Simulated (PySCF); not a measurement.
Members of one series of related molecules.

All values: wB97X-D/def2-SVPD (PySCF) at GFN2-xTB geometries, gas phase, one conformer each. Core orbitals are frozen in the response; Δα² is half the sum of the squared differences of the principal polarisabilities.

Question: Rank by mean static polarisability, lowest first.
A. `CC1=NC=NN=C1S[SiH3]`
B. `[SiH3]OC1=NN=CN=C1[SiH3]`
C. `[SiH3]Oc1cncnn1`
D. `O=Cc1ncnnc1O[SiH3]`
E. `CC1=NC=NN=C1O[SiH3]`
F. `O1c2nncnc2C[SiH2]1`

Answer: C (12.14 Å³), F (13.03 Å³), E (14.02 Å³), D (14.61 Å³), B (16.13 Å³), A (16.88 Å³).

Question: Rank by polarisability anisotropy Δα, highest first.
A. `[CH3:1][O:2][c:3]1[n:4][n:5][cH:6][n:7][c:8]1[CH3:9]` with C1–O2–C3–N4 0°
B. `[O:1]=[CH:2][c:3]1[n:4][cH:5][n:6][n:7][c:8]1[O:9][SiH3:10]` with O1–C2–C3–N4 180°, N7–C8–O9–Si10 0°
C. `c1nnc2c(n1)C[SiH2]O2`
D. `[CH3:1][c:2]1[n:3][cH:4][n:5][n:6][c:7]1[S:8][SiH3:9]` with N6–C7–S8–Si9 0°
E. `[CH3:1][c:2]1[n:3][cH:4][n:5][n:6][c:7]1[O:8][SiH3:9]` with N6–C7–O8–Si9 0°

Answer: D (9.13 Å³), B (8.17 Å³), C (7.35 Å³), E (6.90 Å³), A (6.55 Å³).

All values together:

| SMILES | change | formula | μ (D) | HOMO (eV) | LUMO (eV) | α (Å³) | Δα (Å³) | electrons | α per electron (Å³) |
| --- | --- | --- | --- | --- | --- | --- | --- | --- | --- |
| Cc1ncnnc1O[SiH3] | parent | C4H7N3OSi | 2.49 | -8.88 | -0.12 | 14.02 | 6.90 | 74 | 0.189 |
| [SiH3]Oc1nncnc1[SiH3] | C replaced by Si | C3H7N3OSi2 | 2.01 | -8.85 | -0.53 | 16.13 | 7.14 | 82 | 0.197 |
| Cc1ncnnc1S[SiH3] | O replaced by S | C4H7N3SSi | 1.67 | -8.96 | -0.46 | 16.88 | 9.13 | 82 | 0.206 |
| COc1nncnc1C | Si replaced by C | C5H7N3O | 2.77 | -8.73 | 0.03 | 12.23 | 6.55 | 66 | 0.185 |
| O=Cc1ncnnc1O[SiH3] | CH2 replaced by C=O | C4H5N3O2Si | 0.67 | -9.22 | -1.45 | 14.61 | 8.17 | 80 | 0.183 |
| c1nnc2c(n1)C[SiH2]O2 | ring closed by a new Si-C bond | C4H5N3OSi | 5.00 | -8.74 | -0.24 | 13.03 | 7.35 | 72 | 0.181 |
| [SiH3]Oc1cncnn1 | terminal C group replaced by H | C3H5N3OSi | 1.84 | -9.00 | -0.39 | 12.14 | 6.77 | 66 | 0.184 |

Conformers: `[CH3:1][c:2]1[n:3][cH:4][n:5][n:6][c:7]1[O:8][SiH3:9]` with N6–C7–O8–Si9 0°; `[SiH3:1][O:2][c:3]1[n:4][n:5][cH:6][n:7][c:8]1[SiH3:9]` with Si1–O2–C3–N4 0°; `[CH3:1][c:2]1[n:3][cH:4][n:5][n:6][c:7]1[S:8][SiH3:9]` with N6–C7–S8–Si9 0°; `[CH3:1][O:2][c:3]1[n:4][n:5][cH:6][n:7][c:8]1[CH3:9]` with C1–O2–C3–N4 0°; `[O:1]=[CH:2][c:3]1[n:4][cH:5][n:6][n:7][c:8]1[O:9][SiH3:10]` with O1–C2–C3–N4 180°, N7–C8–O9–Si10 0°; `[SiH3:1][O:2][c:3]1[cH:4][n:5][cH:6][n:7][n:8]1` with Si1–O2–C3–C4 180°.

Question: Give the shifts from the parent, `Cc1ncnnc1O[SiH3]`.

Answer: 
```tsv
SMILES	change in μ (D)	change in HOMO (eV)	change in LUMO (eV)	change in mean α (Å³)
[SiH3]Oc1nncnc1[SiH3]	-0.48	+0.03	-0.41	+2.11
Cc1ncnnc1S[SiH3]	-0.82	-0.08	-0.34	+2.86
COc1nncnc1C	+0.28	+0.15	+0.15	-1.79
O=Cc1ncnnc1O[SiH3]	-1.82	-0.34	-1.33	+0.59
c1nnc2c(n1)C[SiH2]O2	+2.51	+0.14	-0.12	-0.99
[SiH3]Oc1cncnn1	-0.65	-0.12	-0.27	-1.88
```

Question: How closely does the mean polarisability follow the number of electrons in this set?

Answer: The correlation coefficient is 0.95; α per electron runs from 0.181 to 0.206 Å³.

Timing: 7 timed runs behind this (TDDFT wB97X-D/def2-SVPD; inputs of 13 to 16 atoms) took 74 s to 3.4 min of wall time each (median 2.2 min), on one thread of various AMD EPYC, Arm Neoverse and Intel Xeon processors. The hosts were shared with other jobs, which can slow a run.
